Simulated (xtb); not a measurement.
C4H10S, charge +1, doublet, at a GFN2-xTB geometry (a state made from the parent by changing its charge; the spin is typed, not shown lowest); GFN2-xTB run with xtb 6.7.1.

A correct input:

Input for xtb:
```
$ xtb mol.xyz --gfn 2 --chrg 1 --uhf 1 --json

# file mol.xyz
15

C      2.59170849    -0.14271613    -0.24099814
C      1.21814163     0.46782335    -0.39546663
S      0.00481195    -0.25518514     0.72153988
C     -1.52857085     0.53499416     0.18624468
C     -2.29504397    -0.40048065    -0.74652669
H      2.98114629    -0.00099103     0.76498396
H      3.27873756     0.33293236    -0.93701579
H      2.57953419    -1.21003485    -0.45078805
H      1.24215155     1.54444834    -0.19409714
H      0.83657518     0.33811601    -1.41395163
H     -1.30560907     1.48655274    -0.29316258
H     -2.11319891     0.70277725     1.09241797
H     -2.49196794    -1.36036331    -0.27544478
H     -1.74973697    -0.56726257    -1.67231276
H     -3.25203511     0.05906290    -0.98478662
```

It converges to -16.42711 Eh.

Edit:
```diff
-H     -1.74973697    -0.56726257    -1.67231276
+H    -2.21324792   -0.42549794   -0.88539460
```

Predict the outcome of the edited job.

Atom 14 was placed far too close to atom 5. The run ends without an error, but with the wrong result: -4.96602 Eh against -16.42711 Eh for the correct input (11.46 Eh). Signs: gap 5.04 eV in place of 5.22 eV; gradient norm 74.908 Eh/bohr in place of 0.000 Eh/bohr.

Edit:
```diff
 # file mol.xyz
-15
+14
```

What does the program do after this edit?

The first line of the XYZ file counts one atom too few. The run ends without an error, but with the wrong result: -15.84270 Eh against -16.42711 Eh for the correct input (366.7 kcal/mol). Signs: gap 0.52 eV in place of 5.22 eV; gradient norm 0.103 Eh/bohr in place of 0.000 Eh/bohr.

Edit:
```diff
-H      0.83657518     0.33811601    -1.41395163
+Hh     0.83657518    0.33811601   -1.41395163
```

What happens when this is run?

The element symbol of atom 10 was typed as Hh. The program stops before any SCF cycle: `-1- Error: Cannot map symbol to atomic number`.

Edit:
```diff
-H      0.83657518     0.33811601    -1.41395163
+H     0.83657518    0.33811601
```

What does the program do after this edit?

The z coordinate of atom 10 was lost. The program stops before any SCF cycle: `-1- Error: Could not parse coordinates from xyz file`.
